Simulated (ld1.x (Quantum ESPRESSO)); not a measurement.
**Building the PAW potential for silicon (Si) (revPBE, scalar-relativistic).**

The input file (ld1.x (Quantum ESPRESSO) 7.5):

```
&input
   title='Si', zed=14., rel=1, dft='REVPBE', iswitch=3,
   config='[Ne] 3s2 3p2 3d-2',
   nld=3, rlderiv=2.00, eminld=-3.0, emaxld=5.0, deld=0.02
 /
 &inputp
   pseudotype=3, lpaw=.true., tm=.true., lloc=-1, rcloc=1.65,
   nlcc=.true., new_core_ps=.true.,
   which_augfun='PSQ', rmatch_augfun_nc=.true.,
   file_pseudopw='Si.UPF', file_wfcaegen='ae.wfc', file_wfcncgen='nc.wfc', file_beta='beta', file_chi='chi', file_wfcusgen='us.wfc'
 /
5
3S  1  0   2.00   0.00  1.20  1.25  0.0
3S  1  0   0.00   3.65  1.20  1.25  0.0
3P  2  1   2.00   0.00  1.45  1.85  0.0
3P  2  1   0.00   0.55  1.45  1.85  0.0
3D  3  2  -2.00   0.05  1.30  1.70  0.0
 &test
   configts(1)='3s2 3p2'
 /
```

Command:

```bash
ld1.x < Si.in > Si.out
```

Output (shortened: banner, matrices, multipoles, cross overlaps and the repeated all-electron block are left out):

```
[... start of the log left out ...]
     s(2S/2S) =  1.000000  <r> =   0.5674  <r2> =    0.3848  r(max) =   0.4543
     s(2P/2P) =  1.000000  <r> =   0.5373  <r2> =    0.3643  r(max) =   0.3861
     s(3S/3S) =  1.000000  <r> =   2.1671  <r2> =    5.4672  r(max) =   1.7967
     s(3P/3P) =  1.000000  <r> =   2.7944  <r2> =    9.4157  r(max) =   2.1672

     ------------------------ End of All-electron run ------------------------

     --------------------- Generating PAW atomic setup --------------------

      Generating local potential from pseudized AE potential:
      Matching radius rcloc =   1.6500

      Local pseudo, rcloc= 1.667 Estimated cut-off energy=     8.56 Ry

      Computing core charge for nlcc:

       r > 1.13 : true rho core
      Core charge pseudized with two Bessel functions
      Integrated core pseudo-charge :   4.10
      Wfc-us  3S rcutus= 1.235  Estimated cut-off energy=    76.99 Ry
      Wfc-us  3S rcutus= 1.235  Estimated cut-off energy=    30.54 Ry
      Wfc-us  3P rcutus= 1.842  Estimated cut-off energy=    21.49 Ry
      Wfc-us  3P rcutus= 1.842  Estimated cut-off energy=    22.86 Ry
      Wfc-us  3D rcutus= 1.709  Estimated cut-off energy=    35.91 Ry

     Required augmentation: PSQ   radius:    1.850000

     Q pseudized with Bessel functions
     Expected ecutrho=     238.8705 due to l1=  0   l2=  2

 %%%%%%%%%%%%%%%%%%%%%%%%%%%%%%%%%%%%%%%%%%%%%%%%%%%%%%%%%%%%%%%%%%%%%%%%%%%%%%
     Error in routine new_paw_hamiltonian (1):
     negative rho
 %%%%%%%%%%%%%%%%%%%%%%%%%%%%%%%%%%%%%%%%%%%%%%%%%%%%%%%%%%%%%%%%%%%%%%%%%%%%%%

     stopping ...
```

The run stopped because the spherical valence density built from the smooth waves and the augmentation charge turned negative at some radius.

The run took about 0.11 s on one core of a shared server CPU.
